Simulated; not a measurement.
C$_{4}$H$_{7}$BS. Charge 0, multiplicity 1. The bonds changed during the relaxation, so this is another structure than the one it started from.

```xyz
13

B    -0.973    1.457    0.730
C     0.171    0.187    0.427
C    -1.153   -0.255    0.506
C    -2.270    0.271    0.692
S     0.994    0.311   -1.135
C     1.781   -1.306   -1.203
H    -0.834    1.865    1.847
H    -1.051    2.160   -0.236
H     0.809   -0.034    1.279
H    -3.332    0.233    0.805
H     1.039   -2.105   -1.242
H     2.373   -1.326   -2.119
H     2.447   -1.458   -0.352
```

Question: List the harmonic frequencies (cm⁻¹, unscaled) at PBE0-D4/def2-TZVP. (Estimate.)

Answer: The calculation gave: 69, 160, 172, 205, 301, 333, 472, 580, 687, 720, 738, 793, 824, 870, 885, 954, 968, 973, 996, 1159, 1189, 1287, 1346, 1456, 1472, 1961, 2547, 2654, 3051, 3138, 3151, 3154, 3403.

Question: Is this a minimum?

Answer: Yes, all 33 modes are real.

Question: Give the ideal-gas thermochemistry at 298.15 K and 1 bar (rigid rotor, harmonic oscillator; point group C1, symmetry number 1).

Answer: Zero-point energy 255.2 kJ/mol; H(298) − E = 277.3 kJ/mol; entropy 351.4 J/(mol·K), of which translation 166.0, rotation 113.1, vibration 72.3; G(298) − E = 172.5 kJ/mol. Modes under 100 cm⁻¹ are hindered rotations or soft bends, so the harmonic entropy is rough.

Question: And at 400, 500, 600, 800 and 1000 K?

Answer: 
| T (K) | H − E (kJ/mol) | S (J/mol/K) | G − E (kJ/mol) |
| --- | --- | --- | --- |
| 400 | 290.9 | 390.6 | 134.7 |
| 500 | 306.9 | 426.1 | 93.8 |
| 600 | 324.9 | 458.9 | 49.5 |
| 800 | 365.6 | 517.3 | -48.2 |
| 1000 | 410.9 | 567.7 | -156.8 |

Question: Rotational constants (cm⁻¹)?

Answer: 0.2661, 0.05929, 0.05394.

Wall times of runs on this molecule (13 atoms): PBE0-D4/def2-TZVP relaxation, 27 s; PBE0-D4/def2-TZVP vibrational analysis, 2.4 min. They ran on 4 threads (processor not recorded). The program was a development build.
